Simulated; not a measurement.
Reactions of C2H5BSeSi (`C#CB[SiH2][SeH]`).

Gas-phase electronic energies from the program, PBE0-D4/def2-TZVP geometries. CCSD(T)/CBS adds triple-zeta CCSD(T) − MP2 to the extrapolated MP2 energy (def2 sets, frozen cores). DFT in def2-TZVPP. Elements past krypton have def2 core potentials. For Br, In, Se outer-core shells are correlated without core-valence functions, which leaves a few kJ/mol of doubt a bond. Scalar relativity is left out up to krypton. One conformer a species, not always the lowest. Close contacts that the SMILES don't draw, and that count in the energies: Se···B 2.28 Å in `C#CB[SiH2][SeH]`.

| reaction | PBE0-D4 (kcal/mol) | ωB97X-V (kcal/mol) | B2PLYP (kcal/mol) | MP2/CBS(def2) (kcal/mol) | CCSD(T)/CBS(def2) (kcal/mol) |
| --- | --- | --- | --- | --- | --- |
| `C#CB[SiH2][SeH]` + `[CH3][In]([F])[F]` → `[F][In]([F])[SeH]` + `C#CB[SiH2]C` | -6.6 | -10.3 | -10.1 | -4.9 | -8.4 |
| `C#CB[SiH2][SeH]` + `CC(=O)[SiH2]N` → `N[SiH2]C(=O)[SeH]` + `C#CB[SiH2]C` | 11.7 | 9.7 | 7.4 | 12.6 | 10.3 |
| `C#CB[SiH2][SeH]` + `C[SiH2]Br` → `[SeH][SiH2]Br` + `C#CB[SiH2]C` | 5.3 | 2.0 | 2.2 | 6.1 | 3.3 |
| `C#CB[SiH2][SeH]` + H₂Se → `[SeH][SiH2][SeH]` + `BC#C` | -13.9 | -17.9 | -18.5 | -17.3 | -17.6 |
| `C#CB[SiH2][SeH]` + `[ZnH2]` → `C#C[BH][ZnH]` + `[SiH3][SeH]` | 5.0 | 0.9 | -0.1 | 4.0 | 1.6 |

Largest T1 diagnostic: 0.016, for `[ZnH2]`.

Wall times of runs on species here (3 to 12 atoms): PBE0-D4/def2-TZVPP single point (14 runs), 0.56 to 4.1 s each; PBE0-D4/def2-TZVP vibrational analysis (10 runs), 4.5 s to 3.3 min each. They ran on 2 to 4 threads of various AMD EPYC, Arm Neoverse and Intel Xeon processors (where recorded). Some hosts were shared, so the times are rough. The program was a development build.
